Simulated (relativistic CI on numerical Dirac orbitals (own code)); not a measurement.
## Energy levels of Rf⁷⁹⁺

Method of calculation: Dirac-Coulomb-Breit CI, orbitals from a KLI potential per configuration, QED by a radiative potential, unscaled Slater integrals (own radial code, finite nucleus).

Configurations in the expansion (outside the closed core [Ne]): 3s2.3p6.3d7, 3s2.3p5.3d8, 3s2.3p4.3d9, 3s.3p6.3d8, 3p6.3d9, 3s.3p5.3d9, 3s2.3p6.3d6.4s, 3s2.3p6.3d6.4p, 3s2.3p4.3d8.4s, 3s2.3p6.3d6.4d, 3s2.3p5.3d7.4s, 3s2.3p6.3d6.4f, 3s2.3p4.3d8.4p, 3s2.3p6.3d5.4s2, 3s2.3p4.3d8.4d, 3s2.3p5.3d7.4p, 3s.3p5.3d8.4s, 3s2.3p6.3d5.4s.4p, 3s2.3p5.3d7.4d, 3s.3p5.3d8.4p, 3s2.3p6.3d5.4s.4d, 3s2.3p6.3d6.5s, 3s2.3p5.3d7.4f, 3s2.3p5.3d6.4s2, 3s.3p6.3d7.4s, 3s2.3p6.3d6.5p, 3s.3p5.3d8.4d, 3s2.3p6.3d6.5d, 3p6.3d8.4s, 3s2.3p6.3d6.5f, 3s.3p6.3d7.4p, 3p6.3d8.4p, 3s.3p6.3d6.4s2, 3s2.3p5.3d7.5s. Levels of other configurations are missing.

The lowest level is 3s2.3p6.3d7 4F_9/2, with 51 % of that term; Hund's rules for 3s2.3p6.3d7 give 4F with J = 9/2, in agreement.

| No. | Configuration | Term | J | E (eV) | % | Next component (%) | Lifetime (s) |
| --- | --- | --- | --- | --- | --- | --- | --- |
| 1 | 3s2.3p6.3d7 | 4F | 9/2 | 0.00 | 51 | 41 2G |  |
| 2 | 3s2.3p6.3d7 | 2P | 3/2 | 21.86 | 49 | 30 2D |  |
| 3 | 3s2.3p6.3d7 | 2D | 5/2 | 35.00 | 53 | 21 4P | 3.18e-02 |
| 4 | 3s2.3p6.3d7 | 4F | 7/2 | 341.06 | 80 | 19 2G | 1.93e-09 |
| 5 | 3s2.3p6.3d7 | 4F | 9/2 | 348.89 | 42 | 38 2H | 3.68e-09 |
| 6 | 3s2.3p6.3d7 | 4P | 3/2 | 357.97 | 38 | 33 2D | 2.02e-09 |
| 7 | 3s2.3p6.3d7 | 2H | 11/2 | 360.79 | 100 |  | 4.40e-08 |
| 8 | 3s2.3p6.3d7 | 4P | 5/2 | 361.71 | 52 | 27 2D | 3.66e-09 |
| 9 | 3s2.3p6.3d7 | 2P | 1/2 | 362.45 | 52 | 48 4P | 2.99e-09 |
| 10 | 3s2.3p6.3d7 | 2F | 7/2 | 375.41 | 64 | 32 2G | 1.79e-08 |
| 11 | 3s2.3p6.3d7 | 2F | 5/2 | 381.08 | 56 | 32 2D | 7.50e-09 |
| 12 | 3s2.3p6.3d7 | 2D | 3/2 | 412.36 | 89 | 7 2P | 6.91e-09 |
| 13 | 3s2.3p6.3d7 | 4F | 5/2 | 692.02 | 71 | 25 2D | 1.13e-09 |
| 14 | 3s2.3p6.3d7 | 4P | 3/2 | 699.91 | 37 | 36 4F | 1.32e-09 |
| 15 | 3s2.3p6.3d7 | 2H | 9/2 | 703.36 | 55 | 38 2G | 2.17e-09 |
| 16 | 3s2.3p6.3d7 | 2G | 7/2 | 707.52 | 49 | 34 2F | 2.17e-09 |
| 17 | 3s2.3p6.3d7 | 4P | 1/2 | 708.18 | 52 | 48 2P | 1.77e-09 |
| 18 | 3s2.3p6.3d7 | 2D | 5/2 | 749.38 | 62 | 24 2F | 1.94e-09 |
| 19 | 3s2.3p5.3d8 | 4G° | 11/2 | 886.81 | 85 | 15 2H° | 2.34e-12 |
| 20 | 3s2.3p5.3d8 | 2D° | 5/2 | 905.84 | 55 | 18 2F° | 5.67e-13 |
| 21 | 3s2.3p5.3d8 | 2F° | 7/2 | 908.06 | 52 | 40 4D° | 1.05e-12 |
| 22 | 3s2.3p5.3d8 | 4F° | 9/2 | 915.56 | 56 | 38 2G° | 2.16e-13 |
| 23 | 3s2.3p5.3d8 | 2P° | 1/2 | 936.36 | 57 | 27 2S° | 1.73e-13 |
| 24 | 3s2.3p5.3d8 | 2F° | 7/2 | 957.52 | 45 | 40 4D° | 9.98e-14 |
| 25 | 3s2.3p5.3d8 | 2P° | 3/2 | 960.58 | 61 | 13 4D° | 4.01e-13 |
| 26 | 3s2.3p5.3d8 | 2D° | 5/2 | 962.05 | 58 | 17 2F° | 1.83e-13 |
| 27 | 3s2.3p5.3d8 | 2P° | 3/2 | 977.11 | 45 | 28 2D° | 1.07e-13 |
| 28 | 3s2.3p6.3d7 | 2D | 3/2 | 1053.65 | 48 | 31 4F | 9.16e-10 |
| 29 | 3s2.3p5.3d8 | 4G° | 9/2 | 1238.90 | 63 | 23 2G° | 5.66e-13 |
| 30 | 3s2.3p5.3d8 | 4F° | 7/2 | 1247.70 | 33 | 29 4D° | 4.20e-13 |

Energies count from the lowest computed level; ° marks odd parity; lifetimes are radiative, by E1, M1, E2, M2 decay to levels of this space only; some are left blank where a channel outside the calculation adds to the decay or the decay crosses a small, uncertain gap.

The mean weight of the leading LS term, summed over parents, in these 30 levels is 57 %, and that of the leading jj configuration (from the same eigenvectors) 100 %, so jj coupling describes them better and the LS labels are nominal.

At this charge energies of transitions that change n are usually good to better than 1 %, and those within a shell (Δn = 0) to a few per cent.

LS names give the leading component of a level, which can be under half, so a name can repeat, a term be missing and a line seem to break the LS rules.

Time and hardware: the calculation behind this took 8.4 s (wall time) on one thread (processor not recorded).
